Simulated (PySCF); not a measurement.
Isomers of C4HF5, mass 144.000 u with the commonest isotopes. Method: PBE0-D3(BJ)/def2-SVP geometry optimisation, gas phase (PySCF 2.14.0). One conformer each, none proved a minimum here; rigid rotors.

Question: Order these by rotational constant A, largest first.
A. `C#CC(F)(F)C(F)(F)F`
B. `FC1=C(F)C(F)(F)[C@@H]1F`
C. `[F:1]/[CH:2]=[C:3](\[F:4])[C:5]([F:6])=[C:7]([F:8])[F:9]` with C2–C3–C5–F6 1°
D. `FC(F)C#CC(F)(F)F`

Answer: D (3631 MHz), C (3210 MHz), A (2253 MHz), B (1918 MHz).

Question: Order these by dipole moment, largest first.
A. `C#CC(F)(F)C(F)(F)F`
B. `C1(F)=C(C(F)([C@@H]1F)F)F`
C. `[F:1]/[CH:2]=[C:3](\[F:4])[C:5]([F:6])=[C:7]([F:8])[F:9]` with C2–C3–C5–F6 1°

Answer: A (2.29 D), B (1.53 D), C (1.03 D).

Question: Order these by rotational constant C, largest first.
A. `FC(F)C#CC(F)(F)F`
B. `FC(F)(F)C(F)(C#C)F`
C. `FC1=C(F)C(F)(F)[C@@H]1F`
D. `[F:1]/[CH:2]=[C:3](\[F:4])[C:5]([F:6])=[C:7]([F:8])[F:9]` with C2–C3–C5–F6 1°

Answer: B (1329 MHz), C (1090 MHz), D (754.1 MHz), A (619.3 MHz).

```
                 SMILES  point group  Ia (u·Å²)  Ib (u·Å²)  Ic (u·Å²)      κ  μa (D)  μb (D)  μc (D)
     C#CC(F)(F)C(F)(F)F           Cs     224.35     334.66     380.37  -0.61    1.85    1.35    0.00
    F/C=C(\F)C(F)=C(F)F            –     157.45     512.82     670.21  -0.81    0.28    0.99    0.02
FC1=C(F)C(F)(F)[C@@H]1F           C1     263.45     306.48     463.56   0.35    0.95    0.17    1.18
       FC(F)C#CC(F)(F)F           Cs     139.19     776.41     816.00  -0.98    0.69    0.00    1.48
```

Time and hardware: 4 timed runs behind this (PBE0-D3(BJ)/def2-SVP geometry optimisation; inputs of 10 atoms) took 56 to 97 s of wall time each, on one thread of Arm Neoverse V1 or Arm Neoverse V2 (where recorded). Some hosts were shared, so the times are rough.
